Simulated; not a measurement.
The rubidium ion Rb+, configuration [Ar] 3d10 4s2 4p5 4d1 (not the ground configuration). All-electron calculation, scalar-relativistic Kohn-Sham, PW91, spin-polarised, spherical densities, point nucleus; open shells are filled with parallel spins first (spin-orbit coupling, left out, can overturn this in heavy ions). Program: a radial shooting solver on a logarithmic mesh with Libxc functionals.

Unscreened Slater integrals over Kohn-Sham orbitals (eV). They are taken over the spin-up orbitals. Empty in this configuration: 5s.

F0(4d,4d): 8.0435
F2(4d,4d): 3.8786
F4(4d,4d): 2.4642
F0(4d,4p): 10.044
F2(4d,4p): 4.2035
G1(4d,4p): 4.7608
G3(4d,4p): 2.8395
F0(4d,4s): 10.354
G2(4d,4s): 2.9432
F0(4d,3d): 11.240
F2(4d,3d): 1.2923
F4(4d,3d): 0.48798
G0(4d,3d): 0.39907
G2(4d,3d): 0.41777
G4(4d,3d): 0.30635
F0(4d,5s): 6.6373
G2(4d,5s): 2.3247
F0(4p,4p): 14.711
F2(4p,4p): 7.7048
F0(4p,4s): 15.752
G1(4p,4s): 10.526
F0(4p,3d): 19.176
F2(4p,3d): 4.0596
G1(4p,3d): 1.3270
G3(4p,3d): 1.2431
F0(4p,5s): 7.4843
G1(4p,5s): 0.60859
F0(4s,4s): 17.080
F0(4s,3d): 21.805
G2(4s,3d): 1.8172
F0(4s,5s): 7.6046
G0(4s,5s): 0.35664
F0(3d,3d): 47.437
F2(3d,3d): 22.922
F4(3d,3d): 14.465
F0(3d,5s): 8.0865
G2(3d,5s): 0.18426
F0(5s,5s): 5.9593

Derived for the open shells (J is the average intra-shell exchange parameter used in DFT+U). 4p: J = F2/5 = 1.541 eV. 4d: Racah B = F2/49 - 5 F4/441 = 0.05122 eV, C = 35 F4/441 = 0.1956 eV, C/B = 3.82, F4/F2 = 0.635, J = (F2 + F4)/14 = 0.4531 eV.

Run time: the calculation behind this took 0.16 s of wall time on one thread (processor not recorded).
